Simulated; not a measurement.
Consider the redistribution: `BC([SiH3])BCl` + `CC[O][AlH2]` → `BC(B)[SiH3]` + `[AlH2][O]CCCl`.

Program: an electronic-structure code. Geometries: PBE0-D4/def2-TZVP. ΔE: electronic, gas phase. CCSD(T)/CBS adds triple-zeta CCSD(T) − MP2 to the extrapolated MP2 energy (def2 sets, frozen cores). Functionals use def2-TZVPP. One conformer a species, not always the lowest.

Question: Is it downhill or uphill in electronic energy at CCSD(T)/CBS, and by how much? (Estimate.)

Answer: Computed: Uphill: ΔE = +1.65 eV.

Question: What do these levels give: ωB97X-V, HF/def2-TZVPP, SCS-MP2/def2-TZVPP, CCSD/def2-TZVPP, HF/def2-QZVPP, SCS-MP2/def2-QZVPP? (Estimate.)

Answer: The calculation gave: ωB97X-V 1.63, HF/def2-TZVPP 1.62, SCS-MP2/def2-TZVPP 1.66, CCSD/def2-TZVPP 1.67, HF/def2-QZVPP 1.61, SCS-MP2/def2-QZVPP 1.65 eV.

Largest T1 diagnostic among the species: 0.012.

In def2-TZVPP, CCSD(T) changes the Hartree–Fock value by +0.05 eV (the triples alone add +0.01 eV) and MP2 changes it by +0.10 eV.

Wall-clock times of runs on species here: PBE0-D4/def2-TZVP vibrational analysis (3 runs), 84 s to 3.3 min each. They ran on 2 to 4 threads of AMD EPYC 9R45 or Arm Neoverse V1 (where recorded). Some shared hosts; development build.
